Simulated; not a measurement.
Sc, 21 electrons, occupied as [Ar] 3d1 4s2.

Method: scalar-relativistic Kohn-Sham, TASK exchange with Perdew-Wang LDA correlation, spin-polarised, spherical densities, finite nucleus; open shells are filled with parallel spins first; meta-GGA in the generalised Kohn-Sham scheme; Fermi nuclear charge, rms radius 3.5459 fm; computed with a radial shooting solver on a logarithmic mesh with Libxc functionals.

Energy parts (eV):
part                      energy
total                 -20787.344
kinetic                20934.058
electron-nucleus      -49362.960
Hartree                 8695.154
exchange-correlation   -1053.596

Orbitals (lengths in bohr, moments of r in powers of bohr; r(90%) holds 90 % of the orbital's charge):
orbital,occ.,eigenvalue (eV),r(90%),<r^2>,<r>,<r^4>
1s down,1,-4418.724,0.131,0.007210,0.07319,0.0001343
1s up,1,-4418.705,0.131,0.007210,0.07319,0.0001343
2s up,1,-483.6036,0.534,0.1397,0.3434,0.03469
2s down,1,-483.2454,0.534,0.1395,0.3432,0.03457
2p up,3,-395.7337,0.506,0.1169,0.3075,0.02849
2p down,3,-395.4796,0.506,0.1166,0.3072,0.02835
3s up,1,-58.9246,1.62,1.353,1.082,2.993
3s down,1,-57.6731,1.62,1.344,1.080,2.931
3p up,3,-36.3366,1.80,1.620,1.172,4.691
3p down,3,-35.0729,1.79,1.596,1.165,4.507
4s up,1,-4.8564,5.53,15.78,3.720,395.7
4s down,1,-4.0944,6.03,18.74,4.058,559.1
3d up,1,-3.3713,3.27,4.451,1.797,60.67

The highest occupied level is 3d up at -3.371 eV. The spin density at the nucleus is 0.5051 e/bohr^3 (1s 0.0448, 2s -0.3824, 3s -0.0076, 4s 0.8503).

Empty levels of this run are not shown, since the potential may be unsettled where no density lies.

Cost: the run behind this took 0.39 s on one thread (processor not recorded).
